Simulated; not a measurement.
Reaction (ligand exchange at the Si–C bond): `Cl[SiH2]C[SiH2]Cl` + H₂Se → `Cl[SiH2][SeH]` + `C[SiH2]Cl`

Computed with an electronic-structure code on PBE0-D4/def2-TZVP structures; ΔE is electronic, products minus reactants. CBS: MP2 limit from def2 TZ/QZ plus the TZ coupled-cluster correction, frozen cores. For Se outer-core shells are correlated without core-valence functions, which leaves a few kJ/mol of doubt a bond. Scalar relativity is left out up to krypton. One conformer a species, not always the lowest.

| species | SCS-MP2/def2-TZVPP energy (Eh) |
| --- | --- |
| `Cl[SiH2]C[SiH2]Cl` | -1539.21805 |
| H₂Se | -2401.28007 |
| `Cl[SiH2][SeH]` | -3150.69926 |
| `C[SiH2]Cl` | -789.81764 |

Question: Work out ΔE.

Answer: ΔE = (-3150.69926) + (-789.81764) − (-1539.21805) − (-2401.28007) = -0.01878 Eh = -0.51 eV. CCSD(T)/CBS gives -0.53 eV.

Largest T1 diagnostic among the species: 0.009.

Leaving LDA and LC-ωPBE aside and taking each functional with its dispersion term where it has one, the values, not all of them listed here, spread over 0.05 eV, from B2PLYP to CAM-B3LYP-D4. LDA lies +0.07 eV from PBE without D4. In def2-TZVPP, CCSD(T) changes the Hartree–Fock value by +0.09 eV (the triples alone add +0.01 eV) and MP2 changes it by +0.05 eV.

Wall-clock times of runs on species here (3 to 11 atoms): PBE0-D4/def2-TZVPP single point (4 runs), 0.56 to 13 s each on 2 threads; PBE0-D4/def2-TZVP vibrational analysis (4 runs), 4.5 to 90 s each on 2 threads, plus one NVIDIA H100 GPU for one of the runs. The processor was AMD EPYC 7R13 (where recorded). Some hosts and some GPUs were shared with other jobs. The program was a development build.
